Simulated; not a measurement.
Species: U2+. Configuration: [Rn] 5f4.

All-electron calculation, scalar-relativistic Kohn-Sham, PBE, spin-polarised, spherical densities, point nucleus; open shells are filled with parallel spins first (spin-orbit coupling, left out, can overturn this in heavy ions). Program: a radial shooting solver on a logarithmic mesh with Libxc functionals.

Energy parts (hartree):
part                       energy
total                 -27978.4942
kinetic                32950.6770
electron-nucleus      -70839.8451
Hartree                10382.5413
exchange-correlation    -471.8674

Orbitals (lengths in bohr, moments of r in powers of bohr; r(max) is where P^2 peaks):
orbital  occ.  eigenvalue (hartree)    r(max)      <r>
1s up       1             -4267.322  0.008112  0.01363
1s down     1             -4267.322  0.008112  0.01363
2s up       1             -798.1261   0.04826  0.05726
2s down     1             -798.1260   0.04826  0.05726
2p up       3             -662.6320   0.04127  0.05340
2p down     3             -662.6319   0.04127  0.05340
3s up       1             -201.7404    0.1366   0.1478
3s down     1             -201.7289    0.1366   0.1478
3p up       3             -164.1492    0.1395   0.1521
3p down     3             -164.1372    0.1395   0.1521
3d up       5             -131.6612    0.1140   0.1383
3d down     5             -131.6520    0.1140   0.1383
4s up       1             -51.64136    0.3043   0.3201
4s down     1             -51.63379    0.3043   0.3201
4p up       3             -39.36887    0.3254   0.3449
4p down     3             -39.36267    0.3254   0.3449
4d up       5             -27.05683    0.3285   0.3580
4d down     5             -27.05011    0.3285   0.3580
4f up       7             -14.00741    0.2855   0.3547
4f down     7             -13.99648    0.2856   0.3546
5s up       1             -11.72702    0.6332   0.6677
5s down     1             -11.68865    0.6327   0.6666
5p up       3              -7.94954    0.7044   0.7529
5p down     3              -7.89684    0.7034   0.7511
5d up       5              -3.98812    0.7981   0.8873
5d down     5              -3.91909    0.7960   0.8846
5f up       4              -0.51891     1.079    1.524
5f down     0              -0.44467     1.077    1.578
6s up       1              -2.16595     1.356    1.482
6s down     1              -2.08548     1.358    1.490
6p up       3              -1.27686     1.627    1.830
6p down     3              -1.21124     1.636    1.851

The highest occupied level is 5f up at -14.120 eV. For comparison, the ionisation energy in NIST's Atomic Spectra Database is 19.8 eV (measured). In exact Kohn-Sham theory the highest level is minus the ionisation energy, but local and semilocal functionals leave it too shallow, through self-interaction and a potential that decays too fast; potentials with the right tail come closer.

The calculation behind this took 0.39 s of wall time on one thread (processor not recorded).
